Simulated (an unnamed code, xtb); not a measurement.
One start relaxed at several levels (xtb for GFN2-xTB, else the unnamed code in def2-TZVP; the unnamed code runs restricted): Cl2H2O2Si2 (intended: SMILES Cl[Si@H]1O[Si@H](Cl)O1), flat 2D drawing with 0.05 A of noise.

```xyz
8

Cl     1.0843     1.6259    -2.1311
Si    -0.0851     0.9381    -0.8646
O      1.1993    -0.2212    -0.3261
Si     0.1030    -1.0220     0.7944
Cl    -1.0840    -1.7404     2.1475
O     -1.2745     0.3577     0.3709
H     -1.0792     1.9213    -1.2838
H      1.1362    -1.8595     1.2927
```
Charge 0, spin multiplicity 1.

Bonds are judged by distance (1.2 times the sum of covalent radii, 1.32 for bridging hydrogen, 1.5 where pieces are held stiffly; atoms across a flat four-ring of two O, N, S or halogen bridges, and doubly bridged s-block atoms, are not joined).

```
level     first stationary point  lowering from it (kcal/mol)  final structure  point group  Cl–Si bonds (Å)  O–Si bonds (Å)  Si–H bonds (Å)  lowest mode (cm⁻¹)  rough cost (core-s, shared machine)
--------  ----------------------  ---------------------------  ---------------  -----------  ---------------  --------------  --------------  ------------------  -----------------------------------
GFN2-xTB                 minimum                          0.0       same bonds          C2h            1.960           1.667           1.437                  81                                    -
PBE                      minimum                          0.0       same bonds          C2h            2.041           1.687           1.479                  76                                  400
PBE0                     minimum                          0.0       same bonds          C2h            2.024           1.667           1.468                  79                                  800
```
